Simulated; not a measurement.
The same path of AlH$_{7}$N$_{2}$O (11 atoms, charge 0, multiplicity 1) was run 3 times with different band settings. Lost on the way: O9–H11. Made: N2–H11.

All numbers below come from an electronic-structure code, RKS B3LYP-D4/6-31G*.

Relaxed end points:

```xyz
11
Properties=species:S:1:pos:R:3
Al 0.158 -0.239 0.171
N 0.197 -0.138 2.035
H -0.619 0.255 2.497
H 1.015 0.250 2.497
N 1.604 0.342 -0.715
H 2.523 0.472 -0.312
H 1.672 0.351 -1.726
H -1.270 -0.153 -0.532
O 0.227 -2.250 0.566
H -0.613 -2.696 0.364
H 0.185 -1.938 1.524
```

```xyz
11
Properties=species:S:1:pos:R:3
Al 0.065 -0.606 0.053
N 0.154 -0.221 2.070
H -0.677 0.247 2.430
H 0.969 0.357 2.276
N 1.575 0.165 -0.594
H 2.463 -0.317 -0.680
H 1.516 0.874 -1.316
H -1.283 0.142 -0.389
O 0.058 -2.331 0.368
H -0.013 -2.930 -0.385
H 0.252 -1.122 2.539
```

Common settings: climbing image yes; optimiser quadratic models (default); start path through a guess of the saddle point; force threshold 0.03 eV/Å; iteration limit 60; end points relaxed.

| run | movable images | spring |
| --- | --- | --- |
| 1 | 9 | 5.0 eV/Å² |
| 2 | 9 | 2.0 to 10.0 eV/Å², energy-weighted |
| 3 | 3 | 5.0 eV/Å² |

**Question.** What does each run give, and how far can it be trusted?

**Answer.** Run 1: converged after 15 iterations, highest image 0.059 eV above the first end. A vibrational analysis at the climbing image gives one clearly imaginary mode, 766i cm⁻¹: a first-order saddle point.
Run 2: converged after 16 iterations, highest image 0.059 eV above the first end. Another band between the same ends (9 images) ends at a top of the same energy, where a vibrational analysis finds 1 clearly imaginary mode.
Run 3: converged after 13 iterations, highest image 0.059 eV above the first end. Another band between the same ends (9 images) ends at a top of the same energy, where a vibrational analysis finds 1 clearly imaginary mode. So few images can step over the top or miss a turn of the path.
The orbitals stay closed-shell, which can raise the energy where a bond breaks towards radicals; this wasn't checked here.

Wall times: B3LYP-D4/6-31G* relaxation (2 runs, 11 atoms), 19 to 36 s each; B3LYP-D4/6-31G* vibrational analysis, 91 s; B3LYP-D4/6-31G* path search (3 runs, 11 atoms), 77 s to 4.5 min each. They ran on one thread of AMD EPYC 9R45 (Zen 5). Launch command: `dft run input.yaml --threads 1 --pin off --max-ram 2048MiB --backend cpu --events-out ev --progress --plain --runs-dir out`. Each time covers all that its run computed. The hosts were shared, and the program was a development build.
